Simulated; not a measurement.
Final energies of [HfCl3]+ ([Cl][Hf+]([Cl])[Cl]) in kcal/mol relative to the state "singlet", each level at its own relaxed geometry (unnamed code in def2-TZVP with def2 ECPs; open shells unrestricted; singlets unrestricted at PBE, unrestricted at r2SCAN, unrestricted at B3LYP (VWN5), unrestricted at PBE0). A few starts can't show that the lowest structure is among them.

The multiplicity alone is fixed; the levels may sit in different spatial states of the open shells.

The structure taken as zero, at PBE0/def2-TZVP with def2 ECPs:

```xyz
4

Hf     0.1338     0.4748     0.2849
Cl     2.0040    -0.4475    -0.5762
Cl    -0.8468    -0.9990     1.6835
Cl    -1.2911     0.9717    -1.3922
```
Charge +1, spin multiplicity 1.

```
state                                                ends at PBE0 as   PBE  r2SCAN  B3LYP (VWN5)  PBE0
-------  -----------------------------------------------------------  ----  ------  ------------  ----
singlet  bonds of the start, pyramidal, angles summing to 328° (C3v)   0.0     0.0           0.0   0.0
triplet                    bonds of the start, trigonal planar (D3h)  78.3    80.2          80.8  86.7
```

Spin–orbit coupling is left out, which matters for heavy atoms.
